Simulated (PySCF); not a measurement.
Here is a job for PySCF.
```python
from pyscf import gto, scf
from pyscf.geomopt import geometric_solver
from pyscf.hessian import thermo

mol = gto.M(
    atom='''
O     1.08771525   -0.19282952   -0.00510756
N    -0.00361375    0.46026038    0.01104779
O    -1.08455322   -0.20989832   -0.00455926
''',
    basis='6-31g',
    charge=-1,
    verbose=3,
)

def method(m):
    mf = scf.RHF(m)
    return mf

conv, mol_eq = geometric_solver.kernel(method(mol), maxsteps=100, convergence_set='GAU_TIGHT')
print('optimisation converged:', conv)
print(mol_eq.tostring(format='xyz'))
mf = method(mol_eq)
mf.kernel()
hess = mf.Hessian().kernel()
freq = thermo.harmonic_analysis(mf.mol, hess)
print('frequencies / cm-1', freq['freq_wavenumber'].round(1))
th = thermo.thermo(mf, freq['freq_au'], 298.15, 101325)
thermo.dump_thermo(mf.mol, th)
```

### Question
What does this run give for the HOMO energy, harmonic frequencies (imaginary ones negative), Mulliken (on the basis functions themselves) charges in atom order, total energy at the end of the optimisation?

### Answer

- HOMO energy = -3.69 eV
- harmonic frequencies (imaginary ones negative) = 833, 1399, 1446 cm⁻¹
- Mulliken (on the basis functions themselves) charges in atom order = O1 -0.65, N2 0.30, O3 -0.65
- total energy at the end of the optimisation = -203.9663 Eh
